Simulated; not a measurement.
Pm2+, 59 electrons, occupied as [Xe] 4f4 6s1 (not the ground configuration).

Calculated with a radial shooting solver on a logarithmic mesh with Libxc functionals: scalar-relativistic Kohn-Sham, r2SCAN, spin-polarised, spherical densities, finite nucleus; open shells are filled with parallel spins first (spin-orbit coupling, left out, can overturn this in heavy ions); meta-GGA in the generalised Kohn-Sham scheme; Fermi nuclear charge, rms radius 4.962 fm.

Energy parts (hartree):
| part | energy |
|---|---|
| total | -10020.4486 |
| kinetic | 10687.4767 |
| electron-nucleus | -24316.3973 |
| Hartree | 3836.9986 |
| exchange-correlation | -228.5266 |

Orbitals (lengths in bohr, moments of r in powers of bohr):
orbital,occ.,eigenvalue (hartree),<r^4>,<1/r>,<r>
1s up,1,-1657.794,1.419e-06,67.41,0.02318
1s down,1,-1657.793,1.419e-06,67.41,0.02318
2s up,1,-270.9794,0.0002297,15.61,0.09893
2s down,1,-270.9798,0.0002297,15.61,0.09893
2p up,3,-241.9570,0.0001700,14.67,0.08712
2p down,3,-241.9569,0.0001700,14.67,0.08712
3s up,1,-60.07122,0.009051,5.709,0.2602
3s down,1,-60.01146,0.009026,5.713,0.2600
3p up,3,-50.90851,0.009488,5.381,0.2586
3p down,3,-50.84854,0.009455,5.386,0.2584
3d up,5,-38.34747,0.007745,5.098,0.2364
3d down,5,-38.30026,0.007705,5.102,0.2361
4s up,1,-12.80757,0.2275,2.384,0.5925
4s down,1,-12.64883,0.2271,2.385,0.5923
4p up,3,-9.78013,0.2975,2.198,0.6267
4p down,3,-9.61913,0.2973,2.199,0.6264
4d up,5,-5.48663,0.4815,1.930,0.6853
4d down,5,-5.32242,0.4860,1.930,0.6857
4f up,4,-0.90501,3.224,1.395,0.9322
4f down,0,-0.75324,3.921,1.369,0.9626
5s up,1,-2.32321,7.175,0.9429,1.404
5s down,1,-2.23941,7.691,0.9221,1.429
5p up,3,-1.55672,13.26,0.8100,1.614
5p down,3,-1.49447,13.72,0.7932,1.637
6s up,1,-0.59258,248.4,0.3647,3.459

The highest occupied level is 6s up at -16.125 eV. The configuration is held as typed, so some empty levels lie below it. The electron density at the nucleus is 5.136e+05 e/bohr^3 (large components only).

Cost: the run behind this needed 0.3 s of wall time on one thread (processor not recorded).
